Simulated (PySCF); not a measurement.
Vertical excitations of a molecule C3H6N2Si from TDA-LC-ωPBE/def2-SVPD in PySCF 2.14.0, as energy in eV (oscillator strength): 4.39 (0.001), 7.42 (0.026), 7.60 (0.006), 7.96 (0.141), 8.07 (0.003), 8.27 (0.537), 8.32 (0.014), 8.45 (0.004), 8.47 (0.006), 8.81 (0.012). Lowest triplet (TDA): 3.69 eV. The structure is a stationary point at TPSSh-D3(BJ)/def2-SVP. One conformer was computed; it need not be the lowest.

Question: Pick the molecule that these values belong to.
(A) C1=NCN=C[SiH2]1
(B) N#CC/N=C/[SiH3]
(C) N#CC/C=N/[SiH3]
(D) C[SiH2]/C=N/C#N

Answer: C, N#CC/C=N/[SiH3]
